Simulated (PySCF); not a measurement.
AgCl, charge +2, singlet, geometry from GFN2-xTB of the parent state (such geometries of metal compounds can be far from the true shape) (the multiplicity is a formal guess: this closed-shell singlet puts two electrons in one of two π* orbitals that should be degenerate, which breaks the axial symmetry, and a triplet, not run here, probably lies lower) (core potentials on Ag).

The PySCF input:
```python
from pyscf import gto, scf, dft

mol = gto.Mole()
mol.atom = '''
    Ag   -0.000000   -0.000000   -0.607686
    Cl    0.000000    0.000000    1.680074
'''
mol.basis = 'def2-sv(p)'
mol.ecp = {'Ag': 'def2-sv(p)'}
mol.charge = 2
mol.spin = 0
mol.verbose = 4
mol.build()

mf = dft.RKS(mol)
mf.xc = 'camb3lyp'
mf.kernel()
```

Task: What does this run give for the HOMO-LUMO gap, number of basis functions, HOMO energy, Mulliken (on the basis functions themselves) charges in atom order, total energy?

Result: 
| Property | Result |
|---|---|
| HOMO-LUMO gap | 4.09 eV |
| number of basis functions | 42 |
| HOMO energy | -25.72 eV |
| Mulliken (on the basis functions themselves) charges in atom order | Ag1 1.20, Cl2 0.80 |
| total energy | -605.9112 Eh |
